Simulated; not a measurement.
The numbers below are computed, except where a source is named.
Species: No. Configuration: [Rn] 5f14 7s2 (the NIST ground configuration). Code: a radial shooting solver on a logarithmic mesh with Libxc functionals. Model: Dirac Kohn-Sham, B86b exchange with PBE correlation, spin-unpolarised, spherical densities, finite nucleus; Fermi nuclear charge, rms radius 5.9 fm (estimated from 0.836 A^(1/3) + 0.57 fm).

X-ray form factor f0, the Fourier transform of the density (f0(0) = 102):

sin(theta)/lambda (1/angstrom),f0 (electrons)
0.05,100.530
0.1,96.944
0.15,92.464
0.2,87.657
0.25,82.759
0.3,77.955
0.4,69.180
0.5,61.849
0.6,55.850
0.8,46.743
1,40.135
1.25,33.889
1.5,28.872
2,21.147

Timing: the calculation behind this needed 0.21 s (wall time) on one thread (processor not recorded).
